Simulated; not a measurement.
Q: Species: Fl20+. Configuration: [Hg] 5f(5/2: 5, 7/2: 7) 6p(1/2: 2, 3/2: 0) (not the ground configuration). Method: Dirac Kohn-Sham, BLYP, spin-unpolarised, spherical densities, finite nucleus; Fermi nuclear charge, rms radius 6.1 fm (estimated from 0.836 A^(1/3) + 0.57 fm); computed with a radial shooting solver on a logarithmic mesh with Libxc functionals. Some entries of the table are withheld. Estimate them.

| orbital | occ. | eigenvalue (eV) | <r^2> (bohr^2) | r(max) (bohr) |
|---|---|---|---|---|
| 1s1/2 | 2 | -201359.5 | 0.0001322 | 0.005021 |
| 2s1/2 | 2 | -41612.35 | 0.001869 | 0.03342 |
| 2p1/2 | 2 | -40663.39 | (1) | 0.02144 |
| 2p3/2 | 4 | -28646.90 | (2) | 0.03384 |
| 3s1/2 | 2 | -11502.15 | 0.01242 | 0.09660 |
| 3p1/2 | 2 | (3) | 0.01077 | 0.08751 |
| 3p3/2 | 4 | (4) | 0.01674 | 0.1115 |
| 3d3/2 | 4 | -7314.342 | 0.01222 | 0.08409 |
| 3d5/2 | 6 | -6828.065 | 0.01372 | 0.08987 |
| 4s1/2 | 2 | -3608.988 | 0.05578 | 0.2141 |
| 4p1/2 | 2 | -3365.219 | 0.05382 | 0.2080 |
| 4p3/2 | 4 | -2528.614 | 0.07762 | 0.2516 |
| 4d3/2 | 4 | -2144.940 | 0.07336 | 0.2375 |
| 4d5/2 | 6 | -2012.412 | 0.08002 | 0.2486 |
| 4f5/2 | 6 | -1509.841 | 0.06795 | 0.2025 |
| 4f7/2 | 8 | -1470.543 | 0.07084 | 0.2071 |
| 5s1/2 | 2 | -1250.011 | 0.2126 | 0.4248 |
| 5p1/2 | 2 | -1138.815 | 0.2188 | 0.4273 |
| 5p3/2 | 4 | -892.1211 | 0.3083 | 0.5074 |
| 5d3/2 | 4 | -727.7643 | 0.3397 | 0.5213 |
| 5d5/2 | 6 | -692.4071 | 0.3683 | 0.5429 |
| 6s1/2 | 2 | -536.3447 | 0.7614 | 0.8111 |
| 5f5/2 | 5 | -494.2520 | 0.4487 | 0.5707 |
| 6p1/2 | 2 | -490.9126 | 0.8224 | 0.8384 |
| 5f7/2 | 7 | -485.8660 | 0.4649 | 0.5814 |
| 6p3/2 | 0 | -419.1878 | 1.107 | 0.9819 |

A: 
(1) 2p1/2 <r^2> (bohr^2): 0.001187
(2) 2p3/2 <r^2> (bohr^2): 0.002334
(3) 3p1/2 eigenvalue (eV): -11014.88
(4) 3p3/2 eigenvalue (eV): -8100.048

Timing: the run behind this needed 0.24 s of wall time on one thread (processor not recorded).
